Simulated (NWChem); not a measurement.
```
        SMILES  formula  geometry optimised at
-  -----------  -------  ---------------------
A  [O]([ZnH])C   CH4OZn          PBE0/def2-SVP
B    C[O][CdH]   CH4CdO          PBE0/def2-SVP
C    [BeH][O]C   CH4BeO          PBE0/def2-SVP
D      CO[TeH]   CH4OTe          PBE0/def2-SVP
```

Q: Rank by static isotropic polarisability, lowest first, as NWChem gives it at PBE0/def2-SVPD; def2 core potentials past Kr. Flexible species stand in one conformer each, which need not be the lowest.

A: C (35.2 bohr³), A (42.7 bohr³), B (49.6 bohr³), D (60.6 bohr³)
